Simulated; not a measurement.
Relaxation of H6OSi3 (drawn as O/[SiH]=[SiH]/[SiH3]). Method: PBE/def2-TZVP, restricted.

Input:
```yaml
crystal:
  periodic: [false, false, false]
  atoms:
    - { symbol: Si, position_ang: [1.5235, 0.4047, -0.0389] }
    - { symbol: Si, position_ang: [-0.0927, -0.7812, 0.2592] }
    - { symbol: Si, position_ang: [-2.1403, 0.013, -0.1428] }
    - { symbol: O, position_ang: [3.1187, -0.2076, 0.2721] }
    - { symbol: H, position_ang: [1.3439, 1.783, -0.5184] }
    - { symbol: H, position_ang: [0.083, -2.16, 0.7387] }
    - { symbol: H, position_ang: [-2.2396, 0.4113, -1.5547] }
    - { symbol: H, position_ang: [-2.3863, 1.1817, 0.7149] }
    - { symbol: H, position_ang: [-3.1358, -1.0296, 0.1469] }
    - { symbol: H, position_ang: [3.9255, 0.3848, 0.1231] }
basis:
  gaussian: { orbitals: def2-TZVP }
hamiltonian:
  xc: pbe
magnetization:
  spin_polarized: false
relax:
  f_tol: 0.004
  max_steps: 150
  escape_saddle: false
```

Output:

```
[...]
integrals: 0.10 GiB planned
1171 factors; their error is unknown
mean field: 0.64 GiB planned
mean field evaluation 1: about -25756.7465 eV, gradient 6.1e1 eV
mean field evaluation 2: about -25702.2094 eV, gradient 1.6e2 eV
mean field evaluation 4: about -25761.8272 eV, gradient 2.2e1 eV
mean field evaluation 8: about -25763.7283 eV, gradient 1.2e-1 eV
mean field evaluation 16: about -25763.7114 eV, gradient 3.0e-4 eV
mean field -25763.71136221 eV, -946.7989292903 hartree, gradient 3.5e-5 eV, S^2 0.000000; 0 other end points of the search recorded, 0 dependent functions left out
the calculation of the forces begins
reference -25763.71141168 eV, -946.7989311083 hartree; 28, 28 occupied and 150, 150 virtual orbitals, 1171 factors
relax step   1: F+E_penalty+E_count = -25763.71136221 eV  Δ(F+E_penalty+E_count) = +0.000e0 eV  max|allowed force component| = 3.595e0 eV/Å  Δτ_max = 0.0000 Å  (29 SCF iters, accepted)
these checks for a lower state are left out or cut short: starts, cluster_reference, orbital_swaps, neighbouring_geometries, increment
integrals: 0.10 GiB planned
1171 factors; their error is unknown
mean field: 0.63 GiB planned
mean field -25764.08542053 eV, -946.8126756801 hartree, gradient 1.9e-5 eV, S^2 0.000000; 0 other end points of the search recorded, 0 dependent functions left out
the calculation of the forces begins
reference -25764.08547084 eV, -946.8126775289 hartree; 28, 28 occupied and 150, 150 virtual orbitals, 1171 factors
relax step   2: F+E_penalty+E_count = -25764.08542053 eV  Δ(F+E_penalty+E_count) = -3.741e-1 eV  max|allowed force component| = 7.516e-1 eV/Å  Δτ_max = 0.1890 Å  (32 SCF iters, accepted)
these checks for a lower state are left out or cut short: starts, cluster_reference, orbital_swaps, neighbouring_geometries, increment
integrals: 0.10 GiB planned
1171 factors; their error is unknown
mean field: 0.63 GiB planned
mean field evaluation 32: about -25764.1318 eV, gradient 1.4e-5 eV
mean field -25764.13176707 eV, -946.8143788842 hartree, gradient 1.4e-5 eV, S^2 0.000000; 0 other end points of the search recorded, 0 dependent functions left out
the calculation of the forces begins
reference -25764.13181725 eV, -946.8143807283 hartree; 28, 28 occupied and 150, 150 virtual orbitals, 1171 factors
relax step   3: F+E_penalty+E_count = -25764.13176707 eV  Δ(F+E_penalty+E_count) = -4.635e-2 eV  max|allowed force component| = 2.818e-1 eV/Å  Δτ_max = 0.0492 Å  (32 SCF iters, accepted)
these checks for a lower state are left out or cut short: starts, cluster_reference, orbital_swaps, neighbouring_geometries, increment
integrals: 0.10 GiB planned
1171 factors; their error is unknown
mean field: 0.63 GiB planned
mean field -25764.13668972 eV, -946.8145597881 hartree, gradient 1.2e-5 eV, S^2 0.000000; 0 other end points of the search recorded, 0 dependent functions left out
the calculation of the forces begins
reference -25764.13673986 eV, -946.8145616308 hartree; 28, 28 occupied and 150, 150 virtual orbitals, 1171 factors
relax step   4: F+E_penalty+E_count = -25764.13668972 eV  Δ(F+E_penalty+E_count) = -4.923e-3 eV  max|allowed force component| = 2.292e-2 eV/Å  Δτ_max = 0.0219 Å  (32 SCF iters, accepted)
these checks for a lower state are left out or cut short: starts, cluster_reference, orbital_swaps, neighbouring_geometries, increment
integrals: 0.10 GiB planned
1171 factors; their error is unknown
mean field: 0.63 GiB planned
mean field -25764.13679837 eV, -946.8145637811 hartree, gradient 1.3e-5 eV, S^2 0.000000; 0 other end points of the search recorded, 0 dependent functions left out
the calculation of the forces begins
reference -25764.13684851 eV, -946.8145656237 hartree; 28, 28 occupied and 150, 150 virtual orbitals, 1171 factors
relax step   5: F+E_penalty+E_count = -25764.13679837 eV  Δ(F+E_penalty+E_count) = -1.087e-4 eV  max|allowed force component| = 1.076e-2 eV/Å  Δτ_max = 0.0073 Å  (33 SCF iters, accepted)
these checks for a lower state are left out or cut short: starts, cluster_reference, orbital_swaps, neighbouring_geometries, increment
integrals: 0.10 GiB planned
1171 factors; their error is unknown
mean field: 0.63 GiB planned
mean field -25764.13682450 eV, -946.8145647413 hartree, gradient 5.8e-5 eV, S^2 0.000000; 0 other end points of the search recorded, 0 dependent functions left out
the calculation of the forces begins
reference -25764.13687464 eV, -946.8145665839 hartree; 28, 28 occupied and 150, 150 virtual orbitals, 1171 factors
relax step   6: F+E_penalty+E_count = -25764.13682450 eV  Δ(F+E_penalty+E_count) = -2.613e-5 eV  max|allowed force component| = 5.879e-3 eV/Å  Δτ_max = 0.0022 Å  (21 SCF iters, accepted)
these checks for a lower state are left out or cut short: starts, cluster_reference, orbital_swaps, neighbouring_geometries, increment
integrals: 0.10 GiB planned
1171 factors; their error is unknown
mean field: 0.63 GiB planned
mean field -25764.13682715 eV, -946.8145648387 hartree, gradient 7.9e-5 eV, S^2 0.000000; 0 other end points of the search recorded, 0 dependent functions left out
the calculation of the forces begins
reference -25764.13687729 eV, -946.8145666812 hartree; 28, 28 occupied and 150, 150 virtual orbitals, 1171 factors
relax step   7: F+E_penalty+E_count = -25764.13682715 eV  Δ(F+E_penalty+E_count) = -2.650e-6 eV  max|allowed force component| = 4.671e-3 eV/Å  Δτ_max = 0.0006 Å  (20 SCF iters, accepted)
these checks for a lower state are left out or cut short: starts, cluster_reference, orbital_swaps, neighbouring_geometries, increment
integrals: 0.10 GiB planned
1171 factors; their error is unknown
mean field: 0.63 GiB planned
mean field -25764.13683116 eV, -946.8145649861 hartree, gradient 9.7e-6 eV, S^2 0.000000; 0 other end points of the search recorded, 0 dependent functions left out
the calculation of the forces begins
reference -25764.13688130 eV, -946.8145668285 hartree; 28, 28 occupied and 150, 150 virtual orbitals, 1171 factors
relax step   8: F+E_penalty+E_count = -25764.13683116 eV  Δ(F+E_penalty+E_count) = -4.011e-6 eV  max|allowed force component| = 1.578e-3 eV/Å  Δτ_max = 0.0019 Å  (23 SCF iters, accepted)
integrals: 0.10 GiB planned
1171 factors; their error is unknown
mean field: 0.63 GiB planned
mean field evaluation 64: about -25757.3990 eV, gradient 6.1e1 eV
mean field -25764.13683116 eV, -946.8145649861 hartree, gradient 9.3e-6 eV, S^2 0.000000; 1 other end points of the search recorded, 0 dependent functions left out
the calculation of the forces begins
reference -25764.13688130 eV, -946.8145668285 hartree; 28, 28 occupied and 150, 150 virtual orbitals, 1171 factors
Total energy: -25764.13688130 eV, -946.8145668285 hartree
Atom 0 at     1.643757     0.348435    -0.011952 Å, force     0.001578    -0.000148     0.000392 eV/Å
Atom 1 at    -0.109800    -0.864642     0.286203 Å, force    -0.000227     0.000503    -0.000551 eV/Å
Atom 2 at    -2.203060     0.033945    -0.153898 Å, force     0.000885    -0.000634     0.000341 eV/Å
Atom 3 at     3.205538    -0.148962     0.257924 Å, force    -0.000606    -0.000486     0.000130 eV/Å
Atom 4 at     1.587530     1.761087    -0.495371 Å, force    -0.000696    -0.000173    -0.000072 eV/Å
Atom 5 at     0.055073    -2.263313     0.772038 Å, force    -0.000116    -0.000166     0.000189 eV/Å
Atom 6 at    -2.362998     0.444248    -1.583690 Å, force    -0.000150     0.000152    -0.000214 eV/Å
Atom 7 at    -2.510831     1.220621     0.703608 Å, force    -0.000147     0.000225     0.000101 eV/Å
Atom 8 at    -3.198230    -1.042999     0.147329 Å, force    -0.000520     0.000137    -0.000090 eV/Å
Atom 9 at     3.892920     0.511680     0.077908 Å, force    -0.000001     0.000592    -0.000224 eV/Å
Dipole moment:     0.301716     0.315334    -0.087560 e Å
```

Vibrations at the relaxed geometry, end of the output:

```
Atom 1 at    -0.109800    -0.864642     0.286203 Å, force    -0.000228     0.000544    -0.000565 eV/Å
Atom 2 at    -2.203060     0.033946    -0.153898 Å, force     0.000890    -0.000644     0.000345 eV/Å
Atom 3 at     3.205538    -0.148962     0.257924 Å, force    -0.000573    -0.000515     0.000142 eV/Å
Atom 4 at     1.587530     1.761087    -0.495371 Å, force    -0.000707    -0.000172    -0.000073 eV/Å
Atom 5 at     0.055073    -2.263313     0.772038 Å, force    -0.000108    -0.000163     0.000188 eV/Å
Atom 6 at    -2.362998     0.444248    -1.583690 Å, force    -0.000156     0.000147    -0.000217 eV/Å
Atom 7 at    -2.510831     1.220621     0.703608 Å, force    -0.000153     0.000222     0.000105 eV/Å
Atom 8 at    -3.198230    -1.042999     0.147330 Å, force    -0.000524     0.000136    -0.000090 eV/Å
Atom 9 at     3.892920     0.511680     0.077908 Å, force    -0.000006     0.000590    -0.000224 eV/Å
Dipole moment:     0.301716     0.315335    -0.087561 e Å
Vibrations: -244.56 -88.36 79.45 121.48 177.31 202.87 400.88 480.92 501.16 533.62 557.83 624.58 750.94 812.03 846.56 891.10 916.59 939.69 2151.34 2159.57 2164.22 2166.06 2191.11 3754.99 cm⁻¹, zero-point energy 1.452122 eV
```

Outcome: the intended bonds are there; saddle of order 2, 245i, 88i cm⁻¹. The symmetry of the start probably held the run here. Following the imaginary modes down leads 4.89 kcal/mol lower, to a minimum (same bonds; C1). Another start of this set ends 16.9 kcal/mol lower than that end ([SiH3][Si@H]1O[SiH2]1; C1). Bonds are judged by distance (1.2 times the sum of covalent radii, 1.32 for bridging hydrogen, 1.5 where pieces are held stiffly; atoms across a flat four-ring of two O, N, S or halogen bridges, and doubly bridged s-block atoms, are not joined).
